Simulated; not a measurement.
H4GeSi, SMILES `[SiH3][GeH]` (charge 0, multiplicity 3).

Cartesian coordinates (Å):
```xyz
6

Si    -0.7067     0.0110     0.0763
Ge     1.5303    -0.6970    -0.2257
H     -0.8991     0.6517     1.4053
H     -1.5474    -1.2084    -0.0095
H     -1.1128     0.9707    -0.9856
H      2.7358     0.2720    -0.2609
```
Charge 0, spin multiplicity 3 (an excited state: the ground state of this germylene is a singlet).

Question: Give the CASSCF energy and the corrected energy for frozen-core fic-MRCISD+Q@CASSCF(2e,2o)/cc-pVTZ // PBE0-D3(BJ)/def2-TZVP.

Answer: 
| Item | Value |
|---|---|
| CASSCF energy | -2366.6256 Ha |
| corrected energy | -2366.9544 Ha |
| weight of the reference | 0.889 |
